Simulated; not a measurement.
Ta(NSiMe3)(CH2SiH3)3 (C6H24NSi4Ta) was relaxed with r2SCAN-D4 (def2-SVP) in these states: neutral singlet, neutral triplet. The geometries follow in no particular order.

In the def2 sets Ta takes a core potential; there is no spin–orbit coupling.

A:

```xyz
36

Ta   -0.104   -1.361    0.681
N    -0.349    0.131   -0.484
Si   -0.430    1.439   -1.652
C    -0.617    0.750   -3.389
C     1.122    2.492   -1.531
C    -1.954    2.436   -1.166
H    -1.513    0.112   -3.467
H    -0.711    1.558   -4.134
H     0.258    0.138   -3.666
H     1.099    3.284   -2.299
H     1.206    2.968   -0.542
H     2.027    1.885   -1.695
H    -2.865    1.817   -1.209
H    -1.851    2.830   -0.143
H    -2.084    3.286   -1.857
C    -1.530   -2.692    1.815
Si   -2.828   -1.380    1.772
H    -1.733   -3.582    1.194
H    -1.125   -2.972    2.803
H    -3.164   -0.798    3.105
H    -2.168   -0.245    0.974
H    -4.056   -1.732    1.000
C     0.386   -0.396    2.575
Si    1.114    1.317    2.383
H    -0.429   -0.351    3.327
H     1.169   -1.060    3.002
H     2.217    1.324    1.371
H     0.065    2.290    1.940
H     1.693    1.850    3.663
C     1.478   -2.634   -0.050
Si    2.893   -1.731   -0.888
H     1.889   -3.266    0.762
H     1.004   -3.320   -0.789
H     2.377   -0.844   -1.979
H     3.630   -0.878    0.094
H     3.885   -2.665   -1.517
```

B:

```csv
atom,x (Å),y (Å),z (Å)
Ta1,-1.009,-0.644,1.049
N2,0.120,0.078,-0.125
Si3,1.232,0.790,-1.281
C4,0.777,0.184,-3.000
C5,2.978,0.253,-0.840
C6,1.080,2.660,-1.185
H7,-0.253,0.476,-3.261
H8,1.453,0.608,-3.763
H9,0.843,-0.914,-3.062
H10,3.715,0.678,-1.543
H11,3.248,0.584,0.175
H12,3.073,-0.845,-0.873
H13,0.053,2.985,-1.421
H14,1.325,3.024,-0.174
H15,1.763,3.152,-1.898
C16,-2.980,-0.199,0.290
Si17,-3.119,1.506,-0.482
H18,-3.222,-0.958,-0.481
H19,-3.708,-0.324,1.119
H20,-2.463,2.532,0.392
H21,-2.443,1.520,-1.813
H22,-4.541,1.942,-0.672
C23,-0.575,0.329,2.926
Si24,1.255,0.647,3.198
H25,-1.109,1.301,2.936
H26,-0.999,-0.291,3.743
H27,2.057,-0.564,2.832
H28,1.706,1.786,2.345
H29,1.581,0.969,4.626
C30,-0.552,-2.752,1.055
Si31,-0.134,-3.438,-0.641
H32,0.320,-2.905,1.724
H33,-1.412,-3.293,1.504
H34,-1.117,-2.947,-1.661
H35,1.231,-2.993,-1.049
H36,-0.174,-4.936,-0.687
```

Judge from the bond lengths which geometry belongs to which state (an estimate).

A is the neutral triplet (Ta1–N2 1.909 Å, Ta1–C16 2.256 Å, Si17–H21 1.537 Å); B is the neutral singlet (Ta1–N2 1.782 Å, Ta1–C16 2.158 Å, Si17–H21 1.493 Å).

Of two timed runs behind this (r2SCAN-D4/def2-SVP relaxation; inputs of 36 atoms), the shorter took 6.2 min of wall time and the longer 20 min, on 4 threads of Arm Neoverse V1. Launch command: `dft run in.yaml --threads 4 --pin off --events-out ev --progress --plain --max-ram 6963MiB`. The hosts were shared, and the program was a development build.
